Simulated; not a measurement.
Coulomb parameter of the 6d shell of the bohrium ion Bh3+ in the model configuration [Rn] 5f14 6d3 7s1, as a second difference U = [E(n + 0.5) + E(n - 0.5) - 2 E(n)] / (0.5)^2 with all orbitals relaxed. "Bare": the charge of the atom changes with n. "Screened": the 7s shell takes up the change at fixed total charge, which measures U(6d,6d) + U(7s,7s) - 2 U(6d,7s). Method: Dirac Kohn-Sham, BLYP, spin-unpolarised, spherical densities, point nucleus; open shells are shared between the two j in proportion to 2j + 1; computed with a radial shooting solver on a logarithmic mesh with Libxc functionals.

case                   configuration  E - E(n) (eV)
start              [Rn] 5f14 6d3 7s1          0.000
bare +0.5        [Rn] 5f14 6d3.5 7s1        -14.689
bare -0.5        [Rn] 5f14 6d2.5 7s1         17.462
screened +0.5  [Rn] 5f14 6d3.5 7s0.5          0.107
screened -0.5  [Rn] 5f14 6d2.5 7s1.5          0.014

U(bare) = 11.094 eV, U(screened by 7s) = 0.484 eV.

Time and hardware: 5 timed runs behind this took 0.18 to 0.21 s of wall time each (median 0.19 s), on one thread (processor not recorded).
